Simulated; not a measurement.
Zn(NH2)(SMe) (CH5NSZn), SMILES C[S][Zn][NH2].

Coordinates come from a ωB97X-D3(BJ)/def2-SVP optimisation. The structure was generated by enumeration; whether it is a known compound was not checked. One conformer was computed; it need not be the lowest.

Two levels are set side by side: PBE/def2-SVPD and PBE0/def2-SVPD. Energy differences of separate SCF runs at the same geometry; the states with an electron removed or added have multiplicity 2 and 2. Differences are taken from unrounded values.

```json
[
 {"quantity": "vertical ionisation energy (eV)", "PBE0": "8.71", "PBE": "8.36", "PBE minus PBE0": "-0.35"},
 {"quantity": "vertical singlet–triplet gap (eV)", "PBE0": "4.49", "PBE": "4.03", "PBE minus PBE0": "-0.46"}
]
```
